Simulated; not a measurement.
Reaction (formal exchange of groups at a C–F bond): `BC(F)F` + `C[SiH3]` → `BC(F)C[SiH3]` + H–F

Gas-phase electronic energies from the program, PBE0-D4/def2-TZVP geometries. CCSD(T)/CBS adds triple-zeta CCSD(T) − MP2 to the extrapolated MP2 energy (def2 sets, frozen cores). This one scheme is used for every species. Functionals use def2-TZVPP. HSE06 is defined as in plane-wave codes. Each species was taken in one conformer, which may not be the lowest.

| level | ΔE (kJ/mol) |
| --- | --- |
| r2SCANh-D4 | -25.4 |
| HSE06 | -23.4 |

What does CCSD(T)/CBS give? (Estimate.)

The program gave: -38.1 kJ/mol. The listed levels differ from it by 12.7, 14.7 kJ/mol.

What do rigid-rotor, harmonic-oscillator terms from PBE0-D4/def2-TZVP frequencies (298.15 K, 1 bar) make of the CCSD(T)/CBS value? (Best estimate.)

The program gave: ΔZPE = -0.7 kJ/mol, ΔH = -36.5 kJ/mol, ΔS = -17 J/(mol·K), ΔG = -31.3 kJ/mol. Modes under 50 cm⁻¹ make the entropy rough.

Largest T1 diagnostic among the species: 0.012.

At CCSD(T), def2-SVP lies +18.9 kJ/mol from the extrapolated value and def2-TZVPP +5.6 kJ/mol. From BLYP to BHLYP (50 % exact exchange), in def2-TZVPP and without D4, ΔE moves by −3.2 kJ/mol. Leaving LDA and LC-ωPBE aside and taking each functional with its dispersion term where it has one, the values, not all of them listed here, spread over 14.8 kJ/mol, from revPBE-D4 to CAM-B3LYP-D4. LDA lies −15.3 kJ/mol from PBE without D4.

CCSD(T)/CBS has its own doubt, a few kJ/mol and more with outer-core shells, so smaller differences from it don't rank the levels.

Wall times of runs on species here (2 to 13 atoms): revPBE-D4/def2-TZVPP single point (4 runs), 0.15 to 3.9 s each; PBE-D4/def2-TZVPP single point (4 runs), 0.2 to 4.8 s each; r2SCANh-D4/def2-TZVPP single point (4 runs), 0.45 to 10 s each; PBE0-D4/def2-TZVP vibrational analysis (4 runs), 1.2 s to 5.4 min each. They ran on 2 to 4 threads of Arm Neoverse V1 or Arm Neoverse V2 (where recorded). Some hosts were shared, so the times are rough. The program was a development build.
